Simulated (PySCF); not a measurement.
# Removing the step error of a finite difference

System: C2H9ClSi2 (SMILES C[Si](C)([SiH3])Cl), singlet, at a GFN2-xTB geometry. Level: HF/6-31G, polarisability (PySCF). Sums are taken with unrounded values, so a last digit can differ.

Second differences of the energy in a field along z gave a polarisability along z of 73.066 bohr³ at step 0.005 and 73.459 bohr³ at step 0.05 (atomic units).

### Question
Extrapolate to zero step.

### Answer
The leading error of a symmetric difference goes as h², so A(h) = A0 + c h². Then c = (73.459 - (73.066))/(0.05² - 0.005²) = 159 (atomic units) and A0 = 73.066 - c × 0.005² = 73.062 bohr³. The analytic value from the same program and level is 73.062 bohr³: the smaller step missed it by 0.004, the extrapolation by 0.000.
